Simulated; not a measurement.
Program: an electronic-structure code. Geometries: PBE0-D4/def2-TZVP. ΔE: electronic, gas phase. CCSD(T)/CBS is the MP2 limit (def2-TZVPP, def2-QZVPP) plus CCSD(T) − MP2 in def2-TZVPP, frozen cores. DFT in def2-TZVPP. For Se outer-core shells are correlated without core-valence functions, which leaves a few kJ/mol of doubt a bond. Scalar relativity is left out up to krypton. One conformer a species, not always the lowest.

`Cl[SiH2][ZnH]` + `B[SeH]` → `B[Se][SiH2]Cl` + `[ZnH2]`  (cleavage of the Si–Zn bond)

```json
{"level": "B2PLYP", "ΔE (kJ/mol)": "-34.4"}
{"level": "MP2/def2-TZVPP", "ΔE (kJ/mol)": "-47.6"}
{"level": "MP2/def2-QZVPP", "ΔE (kJ/mol)": "-47.9"}
{"level": "SCS-MP2/def2-QZVPP", "ΔE (kJ/mol)": "-43.6"}
```

(1) What does CCSD(T)/CBS give? (Best estimate.)

Largest T1 diagnostic among the species: 0.016.

Results:

(1) Computed: -37.9 kJ/mol. The listed levels differ from it by 3.5, -9.7, -10.0, -5.7 kJ/mol.

From PBE to PBE0 (25 % exact exchange), in def2-TZVPP and without D4, ΔE moves by −3.5 kJ/mol. The D4 term adds −8.8 kJ/mol with B3LYP and −4.8 kJ/mol with PBE0; it sums over pairs of atoms, weighted by their polarisabilities, and B3LYP, whose exchange is more repulsive, gets the larger term. In def2-TZVPP, CCSD(T) changes the Hartree–Fock value by −3.1 kJ/mol (the triples alone add −1.8 kJ/mol) and MP2 by −13.3 kJ/mol.

B3LYP here is the variant with VWN-RPA as its local correlation; programs differ in this.

Wall times of runs on species here (3 to 8 atoms): PBE0-D4/def2-TZVPP single point (4 runs), 0.75 to 3 s each on 2 to 4 threads; MP2/def2-QZVPP single point, 18 s on 4 threads; PBE0-D4/def2-TZVP vibrational analysis (3 runs), 9 to 68 s each on 2 threads; CCSD(T)/def2-QZVPP single point, 3.2 min on 2 threads. They ran on AMD EPYC 7B13 or Arm Neoverse V1 (where recorded). Some hosts were shared, and the program was a development build.
